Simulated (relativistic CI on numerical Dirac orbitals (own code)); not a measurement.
# Inner-shell lines of Bh LXXXIV

Method of calculation: Dirac-Coulomb-Breit CI, separate exchange-only KLI orbitals for each configuration, model QED (radiative potential, 1s self-energy scaled to tabulated hydrogen-like ionisation energies), valence Slater integrals scaled by 0.9 (own radial code, finite nucleus).

CI space (outside the closed core 1s2 2p6 3s2 3p6): 2s²3d⁶, 2s3d⁶4p. Levels of other configurations are missing.

The table holds the strongest lines. The upper levels have an inner-shell vacancy. Auger decay, open to those above the ionisation limit, is not computed, and radiative decays to configurations outside the model are missing too. Absolute energies can be off by a few tenths of a per cent, and at this charge the scaling can make term splittings too narrow, so close lines can change order. LS names give the leading component, which can be well under half, for lower levels too. Brackets number the levels in order of energy.

```
 E (eV)               Upper            Lower   A (s⁻¹)  gA (s⁻¹)
33014.0   2s3d⁶4p ³G°5 [36]   2s²3d⁶ ³F4 [1]  8.23e+14  9.06e+15
33019.6   2s3d⁶4p ³D°3 [37]   2s²3d⁶ ³P2 [2]  8.27e+14  5.79e+15
33024.4   2s3d⁶4p ³H°6 [50]   2s²3d⁶ ³G5 [7]  5.41e+14  7.03e+15
33025.2   2s3d⁶4p ³I°7 [48]   2s²3d⁶ ³H6 [6]  8.28e+14  1.24e+16
33026.9   2s3d⁶4p ⁵F°5 [46]   2s²3d⁶ ⁵D4 [4]  7.41e+14  8.15e+15
33030.8   2s3d⁶4p ⁵D°4 [49]   2s²3d⁶ ⁵D3 [5]  5.67e+14  5.10e+15
33031.3   2s3d⁶4p ³G°5 [73]  2s²3d⁶ ¹G4 [12]  8.11e+14  8.92e+15
33032.0   2s3d⁶4p ³H°6 [52]   2s²3d⁶ ³H6 [6]  3.62e+14  4.70e+15
33033.3   2s3d⁶4p ³F°4 [61]  2s²3d⁶ ³D3 [10]  7.02e+14  6.32e+15
33039.3   2s3d⁶4p ³D°3 [39]   2s²3d⁶ ³F4 [1]  8.25e+14  5.77e+15
33040.5   2s3d⁶4p ³H°6 [98]  2s²3d⁶ ³H5 [19]  7.24e+14  9.42e+15
33040.7  2s3d⁶4p ³I°7 [100]  2s²3d⁶ ¹I6 [21]  8.30e+14  1.24e+16
33042.0   2s3d⁶4p ⁵F°5 [95]  2s²3d⁶ ³H4 [18]  6.79e+14  7.47e+15
33044.3  2s3d⁶4p ³G°5 [145]  2s²3d⁶ ³F4 [27]  8.25e+14  9.07e+15
33044.4  2s3d⁶4p ³H°5 [113]  2s²3d⁶ ¹G4 [23]  6.47e+14  7.12e+15
33044.5   2s3d⁶4p ⁷F°3 [94]  2s²3d⁶ ⁵D2 [16]  6.54e+14  4.57e+15
33045.5  2s3d⁶4p ⁵D°4 [102]  2s²3d⁶ ⁵D3 [20]  5.15e+14  4.63e+15
33048.5  2s3d⁶4p ³H°6 [106]  2s²3d⁶ ¹I6 [21]  4.41e+14  5.73e+15
33050.6  2s3d⁶4p ³F°3 [155]  2s²3d⁶ ¹D2 [28]  8.26e+14  5.78e+15
33051.3  2s3d⁶4p ³G°3 [146]  2s²3d⁶ ³F2 [26]  8.18e+14  5.72e+15
33054.2   2s3d⁶4p ³K°6 [63]   2s²3d⁶ ³H6 [6]  3.92e+14  5.10e+15
33056.9   2s3d⁶4p ³F°4 [67]   2s²3d⁶ ³G5 [7]  7.00e+14  6.30e+15
33060.1   2s3d⁶4p ³G°5 [68]   2s²3d⁶ ³H6 [6]  4.38e+14  4.82e+15
33060.2  2s3d⁶4p ³G°5 [201]  2s²3d⁶ ¹G4 [31]  8.26e+14  9.09e+15
33065.9  2s3d⁶4p ³K°6 [125]  2s²3d⁶ ¹I6 [21]  3.80e+14  4.94e+15
33067.4  2s3d⁶4p ³G°3 [142]  2s²3d⁶ ¹G4 [23]  7.19e+14  5.04e+15
33068.0  2s3d⁶4p ³D°3 [153]  2s²3d⁶ ³F4 [27]  8.31e+14  5.82e+15
33072.6  2s3d⁶4p ¹H°5 [136]  2s²3d⁶ ¹I6 [21]  6.50e+14  7.15e+15
33849.7  2s3d⁶4p ³H°6 [174]   2s²3d⁶ ³H6 [6]  3.58e+14  4.66e+15
33855.6  2s3d⁶4p ³G°5 [117]   2s²3d⁶ ³F4 [1]  4.62e+14  5.08e+15
33861.9  2s3d⁶4p ³H°5 [282]  2s²3d⁶ ¹I6 [21]  4.62e+14  5.08e+15
33864.3  2s3d⁶4p ³H°5 [248]  2s²3d⁶ ¹G4 [12]  4.37e+14  4.80e+15
33867.3  2s3d⁶4p ³I°7 [193]   2s²3d⁶ ³H6 [6]  4.60e+14  6.90e+15
33879.2  2s3d⁶4p ³I°7 [302]  2s²3d⁶ ¹I6 [21]  4.45e+14  6.68e+15
33880.0  2s3d⁶4p ³G°5 [349]  2s²3d⁶ ³F4 [27]  4.34e+14  4.78e+15
```

The calculation behind this needed 0.44 s of wall time on one thread (processor not recorded).
